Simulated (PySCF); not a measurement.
formate (CHO2), SMILES [O-]C=O, charge -1. Heavy atoms are numbered as in [O:1]=[CH:2][O-:3]. Hydrogens are named by the atom that carries them.

The structure is a stationary point at PBE0-D3(BJ)/def2-TZVPD.

Calculation: ωB97X/def2-TZVPD (PySCF).

ESP charges are fitted to the potential on shells at 1.4 to 2.0 van der Waals radii. Atomic charges (e), one atom of each kind:

```
atom       IAO  meta-Löwdin  ESP fit
-------  -----  -----------  -------
O1       -0.70        -0.68    -0.81
C2 (CH)   0.43         0.41     0.79
H on C2  -0.03        -0.05    -0.17
```
